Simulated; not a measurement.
Geometry optimisation, DFT PBE, scalar-relativistic, plane waves, PAW.

Input file:

```yaml
crystal:
  lattice:
    - [5.048742, 0.0, 0.0]
    - [2.524371, 4.372339, 0.0]
    - [0.0, 0.0, 17.036426]
  atoms:
    - { symbol: H, position: [0.1666667, 0.1666667, 0.0586978] }
    - { symbol: H, position: [0.6666667, 0.1666667, 0.0586978] }
    - { symbol: H, position: [0.1666667, 0.6666667, 0.0586978] }
    - { symbol: H, position: [0.6666667, 0.6666667, 0.0586978] }
    - { symbol: C, position: [0.1666667, 0.1666667, 0.1232653] }
    - { symbol: C, position: [0.6666667, 0.1666667, 0.1232653] }
    - { symbol: C, position: [0.1666667, 0.6666667, 0.1232653] }
    - { symbol: C, position: [0.6666667, 0.6666667, 0.1232653] }
    - { symbol: C, position: [-0.1666667, 0.3333333, 0.1535114] }
    - { symbol: C, position: [0.3333333, 0.3333333, 0.1535114] }
    - { symbol: C, position: [-0.1666667, 0.8333333, 0.1535114] }
    - { symbol: C, position: [0.3333333, 0.8333333, 0.1535114] }
    - { symbol: C, position: [-0.1666667, 0.3333333, 0.2442496] }
    - { symbol: C, position: [0.3333333, 0.3333333, 0.2442496] }
    - { symbol: C, position: [-0.1666667, 0.8333333, 0.2442496] }
    - { symbol: C, position: [0.3333333, 0.8333333, 0.2442496] }
    - { symbol: C, position: [0.0, 0.0, 0.2744957] }
    - { symbol: C, position: [0.5, 0.0, 0.2744957] }
    - { symbol: C, position: [0.0, 0.5, 0.2744957] }
    - { symbol: C, position: [0.5, 0.5, 0.2744957] }
    - { symbol: F, position: [0.5, 0.0, 0.3543247] }
    - { symbol: F, position: [0.0, 0.5, 0.3543247] }
    - { symbol: F, position: [0.5, 0.5, 0.3543247] }
    - { symbol: C, position: [0.3149303, 0.3233131, 0.3361283], spin: 1.0 }
magnetization:
  spin_polarized: true
basis:
  ecutwfc: 420.0
kpoints:
  mp_grid: { grid: [3, 3, 1] }
hamiltonian:
  xc: pbe
  pseudopotentials: { kind: paw, paw: { folder: soft_1 } }
scf:
  occupations: { method: gaussian, width: 0.05 }
  lower_state_search: "off"
relax:
  f_tol: 0.03
  max_steps: 60
  adjacent_minimum: "off"
  constraints: [{ sites: [0, 1, 2, 3, 4, 5, 6, 7, 8, 9, 10, 11] }]
```

Launched with:

```bash
$ dft run input.yaml --threads 2 --pin off --max-ram 5120MiB --backend cpu --events-out ev --progress --plain --runs-dir out
```

Problem. Where does it end, and by what steps?

Solution. The forces met the threshold. Limits of this set-up: coarse k mesh, thin slab, slab without dipole correction, a typed lattice constant that wasn't relaxed here. After 33 steps the energy has fallen by 16.888 eV; C24 moved furthest, 3.18 Å. The start is strongly strained (largest force component 9 eV/Å), so its close contacts needn't be bonds. Parted: C14–C24 (1.57 → 3.31 Å), C19–F22 (1.36 → 3.11 Å), C19–C24 (1.73 → 2.71 Å), F21–C24 (1.45 → 2.36 Å). Joined: C17–C24 (2.98 → 1.57 Å).

```csv
step,energy less start (eV),largest force component (eV/Å),accepted
0,0.0000,8.866,yes
2,-7.0427,6.920,yes
4,-9.3618,4.105,yes
6,-10.6111,1.763,yes
8,-11.6346,0.726,yes
10,-12.0254,2.182,yes
12,-13.2563,3.278,yes
14,-14.1950,1.171,yes
16,-14.5180,0.445,yes
18,-14.6782,1.059,yes
20,-14.9402,0.810,yes
22,-15.5201,0.699,yes
24,-16.1568,0.818,yes
26,-16.6743,0.551,yes
28,-16.8468,0.212,yes
30,-16.8866,0.169,yes
32,-16.8880,0.035,yes
33,-16.8881,0.011,yes
```

```xyz
24
Lattice="5.0487 0.0000 0.0000 2.5244 4.3723 0.0000 0.0000 0.0000 17.0364" Properties=species:S:1:pos:R:3
H 1.262 0.729 1.000
H 3.787 0.729 1.000
H 2.524 2.915 1.000
H 5.049 2.915 1.000
C 1.262 0.729 2.100
C 3.787 0.729 2.100
C 2.524 2.915 2.100
C 5.049 2.915 2.100
C 0.000 1.457 2.615
C 2.524 1.457 2.615
C 1.262 3.644 2.615
C 3.787 3.644 2.615
C 0.016 1.457 4.204
C 2.517 1.467 4.174
C 1.259 3.633 4.165
C 3.782 3.642 4.177
C -0.021 -0.011 4.727
C 2.523 0.005 4.649
C 1.265 2.195 4.581
C 3.797 2.189 4.660
F 2.541 0.027 6.042
F 0.345 0.546 7.047
F 3.818 2.205 6.054
C -0.189 -0.341 6.254
```

Whether the end is a true minimum wasn't checked by a vibrational analysis.

Time of the run: 6.7 min on 2 threads of Arm Neoverse V2 (shared host), peak memory 0.73 GiB.
